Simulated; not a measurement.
Results of a calculation; reference values are marked as such.
The plutonium ion Pu67+, 27 electrons, occupied as [Ar] 3d9 (the NIST ground configuration).

Code: a radial shooting solver on a logarithmic mesh with Libxc functionals. Model: Dirac Kohn-Sham, PBE, spin-unpolarised, spherical densities, point nucleus; open shells are shared between the two j in proportion to 2j + 1.

Energy parts (eV):
part                       energy
total                  -692166.21
kinetic                 881683.60
electron-nucleus      -1662655.92
Hartree                  97604.64
exchange-correlation     -8798.53

Orbitals (lengths in bohr, moments of r in powers of bohr; r(90%) holds 90 % of the orbital's charge):
| orbital | occ. | eigenvalue (eV) | <r^2> | <r^4> | r(90%) |
|---|---|---|---|---|---|
| 1s1/2 | 2 | -126698.4 | 0.0002455 | 1.737e-07 | 0.0245 |
| 2s1/2 | 2 | -27465.74 | 0.003584 | 0.00002300 | 0.0863 |
| 2p1/2 | 2 | -26682.02 | 0.002458 | 0.00001306 | 0.0746 |
| 2p3/2 | 4 | -22385.86 | 0.003604 | 0.00002545 | 0.0884 |
| 3s1/2 | 2 | -10023.20 | 0.02222 | 0.0007412 | 0.205 |
| 3p1/2 | 2 | -9685.970 | 0.01981 | 0.0006184 | 0.196 |
| 3p3/2 | 4 | -8630.529 | 0.02514 | 0.0009708 | 0.219 |
| 3d3/2 | 3.6 | -8134.329 | 0.01855 | 0.0005873 | 0.195 |
| 3d5/2 | 5.4 | -7917.247 | 0.01993 | 0.0006667 | 0.201 |
| 4s1/2 | 0 | -5066.973 | 0.08322 | 0.009601 | 0.385 |
| 4p1/2 | 0 | -4919.663 | 0.08022 | 0.009082 | 0.380 |
| 4p3/2 | 0 | -4536.047 | 0.09477 | 0.01256 | 0.412 |

The highest occupied level is 3d5/2 at -7917.2 eV. Summed over all electrons, <r^2> = 0.3860 bohr^2, which gives a Langevin (diamagnetic) susceptibility term of -0.306 x 10^-6 cm^3/mol. The density falls to 0.001 e/bohr^3 at r = 0.50 bohr.

Run time: the calculation behind this took 0.12 s of wall time on one thread (processor not recorded).
